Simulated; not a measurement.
# 1,2-elimination

Start structure (SiN2H4Cl2, singlet), relaxed at PBE0-D4/def2-TZVP:

| atom | x (Å) | y (Å) | z (Å) |
| --- | --- | --- | --- |
| Si1 | -0.2091 | 0.1806 | 0.3646 |
| N2 | 1.4414 | -0.1598 | 0.2489 |
| N3 | -0.9622 | -0.2535 | -1.0838 |
| H4 | -0.6188 | 0.1096 | -1.9583 |
| Cl5 | -0.2967 | 2.1663 | 0.8905 |
| Cl6 | -1.2582 | -0.8243 | 1.8197 |
| H7 | 1.7479 | -1.0835 | -0.0108 |
| H8 | 2.1044 | 0.3154 | 0.8380 |
| H9 | -1.9486 | -0.4505 | -1.1086 |

The step: SiN₂H₄Cl₂ ([NH2][Si]([NH2])([Cl])[Cl]) → SiNHCl₂ ([NH][Si]([Cl])[Cl]) + NH₃ (still joined by a long Si–N bond); bonds formed: N2–H4; bonds broken: N3–H4; bonds weakened to dative contacts: Si1–N2. Basis: def2-TZVPP and def2-QZVPP; cores frozen in the correlated methods. Extrapolation: Hartree–Fock as exp(−7.88 √X), correlation as X^−2.97. Energies below are by CCSD(T) at an estimated basis limit (MP2 extrapolated from triple and quadruple zeta, plus CCSD(T) − MP2 in triple zeta).

Question: What are the electronic barrier and the energy of the step, from the start structure to the end structure? (Judge from chemistry; the value comes from the calculation.)

Answer: Computed: Barrier 53.83 kcal/mol; step energy 43.76 kcal/mol (uphill); reverse barrier, their difference, 10.07 kcal/mol. Barrier and step energy count from the start structure, the reverse barrier from the end structure.

The saddle point: One imaginary mode of 1314i cm⁻¹.
```tsv
pair	start (Å)	saddle (Å)	end (Å)
N2–H4	3.03	1.21	1.02
Si1–N2	1.69	1.84	1.90
N3–H4	1.01	1.45	2.35
```

Zero-point energy (harmonic, PBE0-D4): ZPE is 35.77 kcal/mol at the start and 33.52 kcal/mol at the saddle, so the barrier goes from 53.83 to 51.58 kcal/mol.

First-order rate constant out of the start structure at 498 K by transition-state theory, with harmonic vibrational free energies alone and no tunnelling: ΔA‡ = 52.59 kcal/mol, so k = (kB T/h) exp(−ΔA‡/kB T) ≈ 10^-10 s⁻¹ (an order of magnitude at best: rotation, the number of equivalent paths and anharmonicity are left out).

The T1 diagnostic stays at or below 0.012.

Labels in which every atom is bracketed show which atoms are joined, not bond orders.

For scale, one of the runs: CCSD(T)/def2-TZVPP, 244 basis functions, launched by `dft run in.yaml --threads 4 --pin off --events-out ev --progress --plain --max-ram 9574MiB`. The run took 2.4 min on 4 CPU threads of an Arm Neoverse V1 (shared host), with 4.6 GiB of host memory at its peak.
